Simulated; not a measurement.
Initial-state core-level shifts of the einsteinium ion Es+ when its valence configuration changes from [Rn] 5f11 7s1. Calculated with a radial shooting solver on a logarithmic mesh with Libxc functionals: Dirac Kohn-Sham, PBE, spin-unpolarised, spherical densities, finite nucleus; open shells fill j = l - 1/2 first; Fermi nuclear charge, rms radius 5.85 fm (estimated from 0.836 A^(1/3) + 0.57 fm). Shifts are changes of the shell-averaged eigenvalues in eV (positive: less bound); the change of the density at the nucleus, which sets a Mossbauer isomer shift, is in e/bohr^3, on a base of 1.12e+07.

valence                2s       3s       4p      6p  density at nucleus
5f10.5 6d0.5 7s1   -2.493   -2.647   -2.641  -1.424                 +92
5f11 7s0.5 7p0.5   -0.577   -0.572   -0.574  -0.582                -133
5f10 7s1 7p1       -7.698   -7.991   -7.974  -5.338                +269
5f12               +5.414   +5.637   +5.648  +3.805                -419
5f11 7p1           -1.144   -1.134   -1.138  -1.153                -270
5f10.5 7s1.5       -3.178   -3.318   -3.313  -2.095                +266
5f10 6d1 7s1       -5.067   -5.395   -5.376  -2.809                +190
5f10 7s2           -6.588   -6.886   -6.866  -4.255                +570
5f9 6d2 7s1       -10.437  -11.165  -11.098  -5.480                +403

Run times: 10 timed runs behind this took 0.27 to 0.31 s of wall time each (median 0.29 s), on one thread (processor not recorded).
